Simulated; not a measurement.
All-electron atom: Cm+ in [Rn] 5f6 7s2 7p1 (not the ground configuration).

Calculated with a radial shooting solver on a logarithmic mesh with Libxc functionals: scalar-relativistic Kohn-Sham, PBE, spin-polarised, spherical densities, finite nucleus; open shells are filled with parallel spins first (spin-orbit coupling, left out, can overturn this in heavy ions); Fermi nuclear charge, rms radius 5.8153 fm.

Energy parts (Ry):
| part | energy |
|---|---|
| total | -62397.6653 |
| kinetic | 74665.5791 |
| electron-nucleus | -158996.2135 |
| Hartree | 22951.3922 |
| exchange-correlation | -1018.4232 |

Orbitals (lengths in bohr, moments of r in powers of bohr; r(max) is where P^2 peaks; r(90%) holds 90 % of the orbital's charge):
orbital,occ.,eigenvalue (Ry),r(90%),r(max)
1s up,1,-9460.610,0.0238,0.007511
1s down,1,-9460.610,0.0238,0.007511
2s up,1,-1799.676,0.0841,0.04519
2s down,1,-1799.675,0.0841,0.04519
2p up,3,-1473.062,0.0830,0.03909
2p down,3,-1473.060,0.0830,0.03909
3s up,1,-461.7832,0.204,0.1283
3s down,1,-461.7271,0.204,0.1282
3p up,3,-371.9960,0.215,0.1321
3p down,3,-371.9368,0.215,0.1321
3d up,5,-298.9145,0.203,0.1082
3d down,5,-298.8681,0.203,0.1082
4s up,1,-121.6794,0.427,0.2849
4s down,1,-121.6435,0.427,0.2849
4p up,3,-92.38189,0.467,0.3065
4p down,3,-92.35217,0.467,0.3065
4d up,5,-64.59070,0.495,0.3091
4d down,5,-64.55758,0.495,0.3092
4f up,7,-35.79542,0.505,0.2662
4f down,7,-35.74188,0.504,0.2663
5s up,1,-28.71990,0.865,0.5857
5s down,1,-28.54215,0.863,0.5848
5p up,3,-19.48155,0.983,0.6528
5p down,3,-19.25047,0.980,0.6513
5d up,5,-10.19114,1.16,0.7316
5d down,5,-9.91392,1.16,0.7291
6s up,1,-5.27448,1.87,1.223
6s down,1,-5.01758,1.89,1.228
6p up,3,-2.95906,2.32,1.455
6p down,3,-2.77268,2.36,1.470
5f up,6,-1.70920,1.81,0.9090
5f down,0,-1.43195,1.87,0.9071
7s up,1,-0.96105,4.64,2.924
7s down,1,-0.89120,4.70,2.948
7p up,1,-0.55974,6.09,3.803
7p down,0,-0.49620,6.24,3.868

The highest occupied level is 7p up at -7.616 eV. The configuration is held as typed, so some empty levels lie below it. Summed over all electrons, <r^2> = 91.13 bohr^2, which gives a Langevin (diamagnetic) susceptibility term of -72.2 x 10^-6 cm^3/mol. The density falls to 0.001 e/bohr^3 at r = 5.17 bohr. The electron density at the nucleus is 9.651e+06 e/bohr^3 (large components only). Spin moment in Bohr magnetons: 7. The spin density at the nucleus is -13.30 e/bohr^3 (1s -0.21, 2s -2.75, 3s -21.85, 4s 21.11, 5s -82.90, 6s 69.53, 7s 3.75).

Timing: the calculation behind this took 0.34 s of wall time on one thread (processor not recorded).
